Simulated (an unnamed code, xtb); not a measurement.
Reaction 4 R1 + R2 → 4 P1 + P2, each structure at its B3LYP-D3(BJ)/def2-SVP stationary point, reached from a drawn start (curvature not checked).
P1, H2 (SMILES [H][H]) (charge 0, multiplicity 1):
```xyz
2

H      0.00000     0.00000     0.38043
H      0.00000     0.00000    -0.38043
```
R1: H2O (SMILES O), charge 0, multiplicity 1.
R2, SiH4 (SMILES [SiH4]) (charge 0, multiplicity 1):
```xyz
5

Si     0.0000     0.0000     0.0000
H      0.8605     0.8605     0.8605
H     -0.8605    -0.8605     0.8605
H     -0.8605     0.8605    -0.8605
H      0.8605    -0.8605    -0.8605
```
P2, H4O4Si (SMILES O[Si](O)(O)O) (charge 0, multiplicity 1):
```xyz
9

Si     0.0000     0.0000     0.0000
O      0.9999     0.9821     0.8747
H      1.8247     0.5776     1.1682
O     -0.9999    -0.9821     0.8747
H     -1.8247    -0.5776     1.1682
O      0.9821    -0.9999    -0.8747
H      0.5776    -1.8247    -1.1682
O     -0.9821     0.9999    -0.8747
H     -0.5776     1.8247    -1.1682
```

P less R. No zero-point or thermal terms. One arrangement of each flexible species, with no search for the lowest.

Correlated levels freeze the cores.

Run with the unnamed code; xtb for the GFN methods. Each number belongs to the level named beside it.

| level | reaction energy (kJ/mol) |
|---|---|
| GFN1-xTB | -356.8 |
| HF/cc-pV(T+d)Z | -345.0 |
| HF/cc-pV(Q+d)Z | -340.4 |
| SVWN5/def2-TZVPP | -350.7 |
| r2SCAN/def2-TZVPP | -372.4 |
| MP2/cc-pV(T+d)Z | -389.5 |
| SCS-MP2/cc-pV(Q+d)Z | -369.7 |
| CCSD/cc-pV(T+d)Z | -357.1 |
| CCSD(T)/cc-pV(T+d)Z | [?] |

Q: Some entries are withheld; supply them.

A: 
- CCSD(T)/cc-pV(T+d)Z, reaction energy (kJ/mol): -365.9
